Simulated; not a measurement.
The numbers below are computed, except where a source is named.
Task: Ionisation of Ra36+, [Kr] 4d10 4f6, to Ra37+, [Kr] 4d10 4f5, under several functionals. Dirac Kohn-Sham, spin-unpolarised, spherical densities, finite nucleus; open shells fill j = l - 1/2 first; a radial shooting solver on a logarithmic mesh with Libxc functionals. Known Delta-SCF values: BP86 1527.0 eV; SOGGA 1526.6 eV; AM05 1527.0 eV. What does LDA (Slater exchange, VWN5 correlation) give, and what is its highest occupied eigenvalue?

Result: 1527.2 eV by Delta-SCF; the 4f5/2 eigenvalue is -1494.0 eV. NIST: 1530 eV (theoretical).

Beside tabulated values, note that spin-unpolarised runs miss the spin-polarisation part of the exchange energy of open shells.

Time and hardware: 18 timed runs behind this needed 0.13 to 0.23 s of wall time each (median 0.19 s), on one thread (processor not recorded).
